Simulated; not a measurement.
Results of a calculation; reference values are marked as such.
Species: neutral meitnerium. Configuration: [Hg] 5f14 6p5 6d7 7s2 7d1 (a chosen configuration; the ground configuration is not known). Code: a radial shooting solver on a logarithmic mesh with Libxc functionals. Model: Dirac Kohn-Sham, exchange-only PBE, spin-unpolarised, spherical densities, point nucleus; open shells are shared between the two j in proportion to 2j + 1.

Normalised radial functions P(r) = r R(r) (large component), r in bohr:

r	6d5/2	7d3/2	7d5/2
0.00136	0.0000	0.0000	0.0000
0.001949	0.0001	0.0000	0.0000
0.002794	0.0002	0.0001	0.0000
0.004005	0.0006	0.0002	0.0001
0.00574	0.0015	0.0003	0.0002
0.008228	0.0040	0.0008	0.0005
0.01179	0.0099	0.0017	0.0012
0.0169	0.0235	0.0037	0.0027
0.02423	0.0513	0.0074	0.0060
0.03473	0.0995	0.0134	0.0116
0.04978	0.1614	0.0204	0.0188
0.07135	0.1937	0.0225	0.0226
0.1023	0.1141	0.0105	0.0133
0.1466	-0.1032	-0.0159	-0.0121
0.2101	-0.2629	-0.0309	-0.0306
0.3011	-0.0704	-0.0028	-0.0080
0.4316	0.3218	0.0413	0.0376
0.6186	0.2973	0.0283	0.0337
0.8867	-0.2567	-0.0414	-0.0318
1.271	-0.7440	-0.0856	-0.0840
1.822	-0.7715	-0.0549	-0.0672
2.611	-0.4919	0.0350	0.0117
3.743	-0.2068	0.1496	0.1221
5.364	-0.0545	0.2552	0.2318
7.689	-0.0074	0.3120	0.3011
11.02	-0.0004	0.2867	0.2906
15.8	0.0000	0.1832	0.1955
22.64	0.0000	0.0770	0.0873
32.45	0.0000	0.0155	0.0189

6d5/2: eigenvalue -11.122 eV, 3 radial nodes at r = 0.126, 0.321, 0.766 bohr, <r> = 1.91 bohr, 90 % of the charge inside 2.91 bohr. 7d3/2: eigenvalue -0.465 eV, 4 radial nodes at r = 0.120, 0.307, 0.726, 2.31 bohr, <r> = 10.7 bohr, 90 % of the charge inside 16.9 bohr. 7d5/2: eigenvalue -0.432 eV, 4 radial nodes at r = 0.126, 0.320, 0.759, 2.50 bohr, <r> = 11.2 bohr, 90 % of the charge inside 17.7 bohr.

Timing: the calculation behind this needed 0.35 s (wall time) on one thread of Arm Neoverse N1. The host was shared with other jobs.
